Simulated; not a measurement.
Rb II, configuration [Kr].

Calculated with a radial shooting solver on a logarithmic mesh with Libxc functionals: Dirac Kohn-Sham, SOGGA, spin-unpolarised, spherical densities, finite nucleus; Fermi nuclear charge, rms radius 4.2036 fm.

Energy parts (hartree):
total: -2979.15093
kinetic: 3063.87232
electron-nucleus: -7188.24648
Hartree: 1243.76663
exchange-correlation: -98.54340

Orbitals (lengths in bohr, moments of r in powers of bohr):
| orbital | occ. | eigenvalue (hartree) | <r^4> |
|---|---|---|---|
| 1s1/2 | 2 | -552.0645 | 0.00001236 |
| 2s1/2 | 2 | -73.91521 | 0.002403 |
| 2p1/2 | 2 | -67.07525 | 0.001634 |
| 2p3/2 | 4 | -64.84395 | 0.001784 |
| 3s1/2 | 2 | -11.13766 | 0.1418 |
| 3p1/2 | 2 | -8.68715 | 0.1574 |
| 3p3/2 | 4 | -8.35172 | 0.1703 |
| 3d3/2 | 4 | -4.05966 | 0.2350 |
| 3d5/2 | 6 | -4.00271 | 0.2416 |
| 4s1/2 | 2 | -1.37835 | 9.132 |
| 4p1/2 | 2 | -0.81416 | 18.33 |
| 4p3/2 | 4 | -0.78142 | 20.01 |

The highest occupied level is 4p3/2 at -21.263 eV. The electron density at the nucleus is 5.484e+04 e/bohr^3. For comparison, the ionisation energy in NIST's Atomic Spectra Database is 27.290 eV (measured). In exact Kohn-Sham theory the highest level is minus the ionisation energy, but local and semilocal functionals leave it too shallow, through self-interaction and a potential that decays too fast; potentials with the right tail come closer.

Run time: the calculation behind this took 0.12 s (wall time) on one thread (processor not recorded).
